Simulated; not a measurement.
Consider the formal exchange of groups at a C–N bond: `BOC(=C)N` + SiH₄ → `BOC(=C)[SiH3]` + NH₃.

Isolated molecules relaxed with PBE0-D4/def2-TZVP; ΔE leaves out vibrations. CCSD(T)/CBS is the MP2 limit (def2-TZVPP, def2-QZVPP) plus CCSD(T) − MP2 in def2-TZVPP, frozen cores. This one scheme is used for every species. Each species was taken in one conformer, which may not be the lowest.

`BOC(=C)N`:

Cartesian coordinates in Å:
```
B 0.621 1.856 -0.097
O 0.908 0.541 -0.160
C 0.058 -0.515 0.026
C 0.521 -1.739 -0.227
N -1.180 -0.200 0.543
H 1.538 2.597 -0.283
H -0.487 2.266 0.112
H -0.114 -2.606 -0.116
H 1.550 -1.871 -0.525
H -1.594 0.646 0.183
H -1.822 -0.975 0.546
```

SiH₄:

```xyz
5

Si    0.000    0.000    0.000
H    -0.086   -0.659    1.327
H     0.142    1.466    0.184
H    -1.234   -0.284   -0.775
H     1.178   -0.523   -0.737
```

`BOC(=C)[SiH3]`:

Cartesian coordinates in Å:
```
B -0.021 -1.048 -1.798
O -0.287 -1.294 -0.501
C -0.173 -0.345 0.495
C -0.471 -0.724 1.733
Si 0.383 1.417 0.119
H -0.159 -1.957 -2.559
H 0.337 0.044 -2.148
H -0.790 -1.739 1.946
H -0.399 -0.023 2.553
H -0.552 2.103 -0.809
H 1.750 1.450 -0.461
H 0.382 2.115 1.430
```

NH₃:

Cartesian coordinates in Å:
```
N -0.054 0.266 -0.077
H 0.885 -0.014 -0.331
H -0.142 0.137 0.924
H -0.689 -0.390 -0.516
```

```csv
level,ΔE (kcal/mol)
CCSD(T)/def2-TZVPP,-7.6
CCSD/CBS(def2),-8.2
```

What does CCSD(T)/CBS give? (Best estimate.)

The program gave: -8.6 kcal/mol. The listed levels differ from it by 1.0, 0.4 kcal/mol.

Largest T1 diagnostic among the species: 0.014.

In def2-TZVPP, CCSD(T) changes the Hartree–Fock value by −3.7 kcal/mol (the triples alone add −0.4 kcal/mol) and MP2 changes it by −4.0 kcal/mol. The D4 term adds −1.3 kcal/mol with B3LYP and −0.7 kcal/mol with PBE0; it sums over pairs of atoms, weighted by their polarisabilities, and B3LYP, whose exchange is more repulsive, gets the larger term.

B3LYP here is the variant with VWN-RPA as its local correlation; programs differ in this.

CCSD(T)/CBS has its own doubt, a few kJ/mol and more with outer-core shells, so smaller differences from it don't rank the levels.

Wall times of runs on species here (4 to 12 atoms): PBE0-D4/def2-TZVPP single point (4 runs), 0.45 to 2.8 s each on 2 to 4 threads; PBE0-D4/def2-TZVP vibrational analysis (2 runs), 7.5 to 9 s each on 2 threads; CCSD(T)/def2-QZVPP single point (2 runs), 10 to 12 s each on 2 threads; PBE0-D4/def2-TZVP relaxation (4 runs), 2 to 38 s each on 2 to 4 threads; MP2/def2-QZVPP single point (2 runs), 17 to 21 s each on 4 threads; CCSD(T)/def2-TZVPP single point (4 runs), 1 s to 2 min each on 2 to 4 threads. They ran on various AMD EPYC and Arm Neoverse processors (where recorded). Some hosts were shared, and the program was a development build.
